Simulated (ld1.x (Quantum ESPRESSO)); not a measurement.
Before and after: TM potential for polonium

polonium (Po), norm-conserving Troullier–Martins (Kleinman–Bylander form), made with ld1.x (Quantum ESPRESSO) 7.5 (Wu–Cohen, fully relativistic). Core [Xe] 4f14 5d10, reference 6s2 6p1 (charge +3). Waves: 6p (bound): rc 2.25 bohr; 6d channel at -0.1 Ry: rc 2.15 bohr; 6s (bound): rc 1.55 bohr. Local part: the s channel. Core correction: Bessel-smoothed model core inside 1.50 bohr.

Open shells are filled in proportion to 2j + 1 (rel_dist='average').

Change: wave 6s (bound): rc 1.55 bohr becomes 6s (bound): rc 1.66 bohr.

Cutoffs: the cutoffs (Ry, on a coarse ladder) from which the occupation-weighted sum of valence levels, in a spherical-Bessel basis at the reference potential, stays within 10 and 1 mRy of its value at 400 Ry; they do not see the model core or the augmentation charge, which bear on the density cutoff. Errors are all-electron minus pseudo energies relative to the spin-unpolarised reference configuration.

Q: Predict the effect on cutoff, ghosts and configuration errors.

A: The potential gets softer (50 Ry and 100 Ry → 30 Ry and 60 Ry); of the 7 tests that both files solve, the error grows in 0 and shrinks in 1 by more than 15 % and 0.3 meV (median size 79.0 → 77.2 meV); neither file shows a bound ghost. A larger radius leaves more room for a smooth pseudo-wave, so fewer plane waves are needed.

| quantity | base | changed |
| --- | --- | --- |
| cutoff, loose | 50 Ry | 30 Ry |
| cutoff, tight | 100 Ry | 60 Ry |
| loose cutoff by channel (10 mRy a level) | p 15 Ry, s 35 Ry | p 15 Ry, s 30 Ry |
| bound ghosts | none | none |
| error for 6s2 6p4, meV [ΔE -52.53 eV] | -114 | -114 |
| error for 6s2 6p3, meV [ΔE -43.10 eV] | -76 | -77 |
| error for 6s2 6p2, meV [ΔE -25.83 eV] | -28 | -28 |
| error for 6s2 6p3.5, meV [ΔE -48.74 eV] | -98 | -98 |
| error for 6s2 6p4.3, meV [ΔE -53.98 eV] | -121 | -121 |
| error for 6s0 6p6, meV [ΔE -29.82 eV] | -79 | -64 |
| error for 6s2 6p0, meV [ΔE 34.93 eV] | -54 | -56 |
| s: phases at 2.46 bohr within 0.05 rad from the reference energy up to (Ry; the scan ends near 5) | -0.2 | 0.4 |
| p1/2: phases at 2.46 bohr within 0.05 rad from the reference energy up to (Ry; the scan ends near 5) | 2.2 | 1.9 |
| p3/2: phases at 2.46 bohr within 0.05 rad from the reference energy up to (Ry; the scan ends near 5) | 1.9 | 1.8 |
| d3/2: phases at 2.46 bohr within 0.05 rad from the reference energy up to (Ry; the scan ends near 5) | 2.6 | 2.4 |
| d5/2: phases at 2.46 bohr within 0.05 rad from the reference energy up to (Ry; the scan ends near 5) | 2.1 | 2.0 |

Cost: of two timed runs behind this, the shorter took 2 s of wall time and the longer 2.1 s, on one thread (processor not recorded).
